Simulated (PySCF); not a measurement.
How methods differ on the ionisation energy of Rn

Rn [Rn] (1S) → Rn+ [Xe] 4f14 5d10 6s2 6p5 (2P), as a difference of total energies. Computed with PySCF 2.14 in aug-cc-pVTZ-PP with ECP60MDF, with scalar relativity through the core potential. Correlated levels: valence: 5s2 5p6 5d10 frozen. The calculations carry no spin-orbit coupling.

Question: Order these methods by the ionisation energy they give, lowest first.
A. BP86
B. r2SCAN
C. LDA
D. M06

Answer: D (11.342 eV), B (11.680 eV), A (11.766 eV), C (11.924 eV).

The reference lies between the lowest fine-structure levels, while these numbers refer to the centres of the terms.

Errors of the correlated levels include the incompleteness of this basis and the frozen core.

For comparison: 10.748 eV (measured; NIST Atomic Spectra Database, ionization energies).
